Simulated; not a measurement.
`N[SiH2][SiH2]N` + CH₃SH → `CS[SiH2][SiH2]N` + NH₃  (ligand exchange at the Si–N bond)

Program: an electronic-structure code. Geometries: PBE0-D4/def2-TZVP. ΔE: electronic, gas phase. CBS: MP2 limit from def2 TZ/QZ plus the TZ coupled-cluster correction, frozen cores. This one scheme is used for every species. Functionals use def2-TZVPP. One conformer a species, not always the lowest.

`N[SiH2][SiH2]N`:

Cartesian coordinates in Å:
```
N 1.791 -0.490 0.033
Si 0.604 -0.314 -1.212
Si -1.318 0.436 -0.084
N -0.898 0.338 1.590
H 1.855 0.242 0.725
H 2.704 -0.858 -0.184
H 0.961 0.619 -2.327
H 0.409 -1.648 -1.846
H -2.519 -0.355 -0.502
H -1.640 1.857 -0.391
H -0.408 -0.487 1.903
H -1.542 0.661 2.295
```

CH₃SH:

Z-matrix (Å, degrees):
```
C
S 1 1.806
H 1 1.089 2 111.5
H 1 1.089 2 111.5 3 -123.8
H 1 1.090 2 106.2 3 118.1
H 2 1.342 1 97.1 3 61.9
```

`CS[SiH2][SiH2]N`:

Z-matrix (Å, degrees):
```
C
S 1 1.816
H 1 1.090 2 111.0
H 1 1.090 2 106.8 3 118.5
H 1 1.090 2 111.4 3 -122.7
Si 2 2.142 1 99.5 3 61.8
Si 6 2.345 2 107.7 1 61.3
H 6 1.486 2 104.7 1 -179.1
H 6 1.491 2 110.6 1 -61.7
N 7 1.715 6 103.9 2 38.8
H 7 1.498 6 109.5 2 -84.5
H 7 1.490 6 112.1 2 158.5
H 10 1.008 7 119.1 6 -25.1
H 10 1.006 7 123.4 6 -178.7
```

NH₃:

Z-matrix (Å, degrees):
```
N
H 1 1.013
H 1 1.013 2 107.1
H 1 1.013 2 107.1 3 -114.5
```

| level | ΔE (kJ/mol) |
| --- | --- |
| PBE0-D4 | -29.5 |
| ωB97X-V | -20.0 |

(1) What does CCSD(T)/CBS give? (An estimate is asked.)

Largest T1 diagnostic among the species: 0.011.

Results:

(1) The program gave: -24.7 kJ/mol. The listed levels differ from it by -4.8, 4.7 kJ/mol.

The D4 term adds −10.4 kJ/mol with B3LYP and −6.1 kJ/mol with PBE0; it sums over pairs of atoms, weighted by their polarisabilities, and B3LYP, whose exchange is more repulsive, gets the larger term. In def2-TZVPP, CCSD(T) changes the Hartree–Fock value by −16.3 kJ/mol (the triples alone add −3.9 kJ/mol) and MP2 changes it by −20.5 kJ/mol.

B3LYP here is the variant with VWN-RPA as its local correlation; programs differ in this.

CCSD(T)/CBS has its own doubt, a few kJ/mol and more with outer-core shells, so smaller differences from it don't rank the levels.

Wall times of runs on species here (4 to 14 atoms): PBE0-D4/def2-TZVPP single point (4 runs), 0.35 to 2 s each on 2 to 4 threads, plus one NVIDIA H100 GPU for one of the runs; wB97X-V/def2-TZVPP single point (4 runs), 0.9 to 3.5 s each on 2 to 4 threads, plus one NVIDIA H100 GPU for one of the runs; PBE0-D4/def2-TZVP vibrational analysis (3 runs), 7.5 to 68 s each on 2 to 4 threads; PBE0-D4/def2-TZVP relaxation (4 runs), 2.4 to 92 s each on 2 to 4 threads, plus one NVIDIA H100 GPU for one of the runs. They ran on AMD EPYC 7R13 or Intel Xeon 6975P-C. The hosts and some GPUs were shared, and the program was a development build.
